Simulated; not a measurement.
Consider the cleavage of the B–Ga bond: `[BH2][Ga]([BH2])[F]` + `O=C[SeH]` → `B[Se]C=O` + `[BH2][GaH][F]`.

Computed with an electronic-structure code on PBE0-D4/def2-TZVP structures; ΔE is electronic, products minus reactants. CCSD(T)/CBS adds triple-zeta CCSD(T) − MP2 to the extrapolated MP2 energy (def2 sets, frozen cores). Functionals use def2-TZVPP. HSE06 is defined as in plane-wave codes. For Ga, Se outer-core shells are correlated without core-valence functions, which leaves a few kJ/mol of doubt a bond. Scalar relativity is left out up to krypton. One conformer a species, not always the lowest.

```csv
level,ΔE (kJ/mol),difference from CCSD(T)/CBS
revPBE-D4,-107.7,1.4
BHLYP-D4,-106.1,3.0
PBE-QIDH,-112.5,-3.4
revPBE,-103.2,5.9
HSE06,-108.0,1.1
CAM-B3LYP,-105.4,3.7
MP2/def2-TZVPP,-117.4,-8.3
CCSD(T)/def2-TZVPP,-109.9,-0.8
SCS-MP2/def2-QZVPP,-111.6,-2.5
HF/CBS(def2),-101.4,7.7
CCSD(T)/CBS,-109.1,0
```

Question: What do rigid-rotor, harmonic-oscillator terms from PBE0-D4/def2-TZVP frequencies (298.15 K, 1 bar) make of the CCSD(T)/CBS value? (Estimate.)

Answer: the program gave: ΔZPE = +2.6 kJ/mol, ΔH = -108.4 kJ/mol, ΔS = -6 J/(mol·K), ΔG = -106.5 kJ/mol.

Largest T1 diagnostic among the species: 0.016.

Leaving LDA and LC-ωPBE aside and taking each functional with its dispersion term where it has one, the values, not all of them listed here, spread over 8.4 kJ/mol, from B97M-V to BLYP-D4. LDA lies −9.2 kJ/mol from PBE without D4. In def2-TZVPP, CCSD(T) changes the Hartree–Fock value by −8.9 kJ/mol (the triples alone add −3.7 kJ/mol) and MP2 changes it by −16.4 kJ/mol.

CCSD(T)/CBS has its own doubt, a few kJ/mol and more with outer-core shells, so smaller differences from it don't rank the levels.

Wall times of runs on species here (5 to 8 atoms): revPBE-D4/def2-TZVPP single point (4 runs), 1.2 to 3.1 s each; PBE-D4/def2-TZVPP single point (4 runs), 1.4 to 4.3 s each; PBE0-D4/def2-TZVPP single point (4 runs), 1.5 to 4.1 s each; B97M-V/def2-TZVPP single point (4 runs), 6.5 to 15 s each; PBE0-D4/def2-TZVP relaxation (4 runs), 11 to 52 s each; PBE0-D4/def2-TZVP vibrational analysis (4 runs), 44 s to 2.8 min each. They ran on 2 threads of various Arm Neoverse and Intel Xeon processors. The hosts were shared, and the program was a development build.
